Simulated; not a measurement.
Input (RI-MP2/aug-cc-pV(Q+d)Z): A basis named .json is the Basis Set Exchange file of that set.

Input:
```yaml
crystal:
  periodic: [false, false, false]
  atoms:
    - {symbol: O, position_ang: [1.44913498, 0.03865306, -0.14248464]}
    - {symbol: S, position_ang: [0.00196946, 0.00005253, -0.00019365]}
    - {symbol: F, position_ang: [-0.70021681, 1.55096580, -0.06442035]}
    - {symbol: F, position_ang: [-0.59140444, -1.58541747, 0.19141763]}
basis:
  gaussian:
    orbitals: aug-cc-pV_Q+d_Z.json
    fitting: {mean_field: def2-universal-jkfit, correlation: aug-cc-pVQZ-RIFIT.json}
magnetization: {spin_polarized: true, initial_magnetization: 2}
correlation: {method: mp2, electrons: outside_noble_gas}
```

Output:

```
WARN dft: RAYON_NUM_THREADS=1 ignored (pool sized by the plan → 1); use --threads N
Functional definition: HF
integrals: 0.45 GiB planned
359 factors; integrals over basis functions are off by at most 1.4e0 eV
mean field: 1.00 GiB planned
mean field evaluation 1: about -18261.7069 eV, gradient 3.4e1 eV
mean field evaluation 2: about -18264.0038 eV, gradient 2.6e1 eV
mean field evaluation 4: about -18266.3136 eV, gradient 2.0e0 eV
mean field evaluation 8: about -18266.3612 eV, gradient 5.9e-3 eV
mean field -18266.36118570 eV, -671.2763921903 hartree, gradient 4.6e-6 eV, S^2 2.070975; 0 other end points of the search recorded, 0 dependent functions left out
8 core orbitals not correlated
698 factors; their error is unknown
reference -18266.36118570 eV, -671.2763921903 hartree; 14, 12 occupied and 307, 309 virtual orbitals, 698 factors
second order -27.15722216 eV of doubles, -0.00000000 eV of singles
Total energy: -18293.51840787 eV, -672.2744016970 hartree
```
